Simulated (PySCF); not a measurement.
Ligands exchanged one at a time, B N(CH3)2-I. All species are isolated molecules in the gas phase. One relaxed conformer stands for each flexible species; it need not be the lowest. Strings in code marks are SMILES.

Computed with PBE-D3(BJ)/def2-TZVP // B3LYP-D3(BJ)/def2-SVP (PySCF). Excitations are Tamm–Dancoff values on a coarser integration grid. The basis has no diffuse functions, so Rydberg states are missing or too high.

```csv
species,S1–T1 gap (TDA) (eV),HOMO–LUMO gap (eV)
0 of 3 N(CH3)2 replaced by I (`CN(C)B(N(C)C)N(C)C`),0.06,4.64
1 of 3 N(CH3)2 replaced by I,0.53,4.87
2 of 3 N(CH3)2 replaced by I (`CN(C)B(I)I` (C–N–B–I torsion 0°)),0.12,4.51
3 of 3 N(CH3)2 replaced by I,0.14,3.01
```
